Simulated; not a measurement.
`[OH][SnH]([Cl])[CH2]F` → `CF` + `[OH][Sn][Cl]` at 400 K and 1 bar (stannylene formation by 1,1-elimination).

Calculated with an electronic-structure code (gas phase, PBE0-D4/def2-TZVP geometries, no zero-point term in ΔE). CCSD(T)/CBS adds triple-zeta CCSD(T) − MP2 to the extrapolated MP2 energy (def2 sets, frozen cores). This one scheme is used for every species. Elements past krypton have def2 core potentials. For Sn outer-core shells are correlated without core-valence functions, which leaves a few kJ/mol of doubt a bond. One conformer a species, not always the lowest.

| species | CCSD(T)/CBS energy (Eh) | H − E (kJ/mol) | S (J/(mol·K)) |
| --- | --- | --- | --- |
| `[OH][SnH]([Cl])[CH2]F` | -889.27370 | 169.1 | 430.4 |
| `CF` | -139.63461 | 117.5 | 234.3 |
| `[OH][Sn][Cl]` | -749.66523 | 57.1 | 323.3 |

H − E and S are ideal-gas, rigid-rotor, harmonic terms from PBE0-D4/def2-TZVP, for one conformer and one mirror image of each species. 1 Eh = 2625.50 kJ/mol, R = 8.31446 J/(mol·K).

**Question.** By hand: ΔE, ΔH, ΔS and ΔG.

**Answer.** ΔE = (-139.63461) + (-749.66523) − (-889.27370) = -0.02614 Eh = -68.6 kJ/mol. Δ(H − E) = 117.5 + 57.1 − 169.1 = 5.5, so ΔH = -63.1 kJ/mol. ΔS = 234.3 + 323.3 − 430.4 = 127.2 J/(mol·K). ΔG = -63.1 − 400 × (127.2)/1000 = -114.0 kJ/mol.

**Question.** By hand: the equilibrium constant, and the temperature at which ΔG would vanish if ΔH and ΔS stayed fixed.

**Answer.** log₁₀ K = −ΔG/(RT ln 10) = 14.9. ΔH and −TΔS have one sign here, so there is no such temperature.

The number of gas molecules changes by +1, which sets the sign of ΔS. A doubt of 5 kJ/mol in ΔE shifts log₁₀ K by 0.7 here. Other conformers and mirror images would add mixing entropy, several J/(mol·K) or more a flexible species. Modes under 60 cm⁻¹, often nearly free rotors, make the harmonic entropy too high. These are equilibria of isolated gas molecules and say nothing of rates. Largest T1 diagnostic: 0.017 (customary marks: 0.02 for closed shells, 0.045 for open ones).

Wall-clock times of runs on species here (4 to 9 atoms): PBE0-D4/def2-TZVP relaxation (3 runs), 4.2 to 95 s each; PBE0-D4/def2-TZVP vibrational analysis (3 runs), 7.5 s to 2.4 min each. They ran on 2 to 4 threads of Arm Neoverse V2 (where recorded). Some hosts were shared with other jobs. The program was a development build.
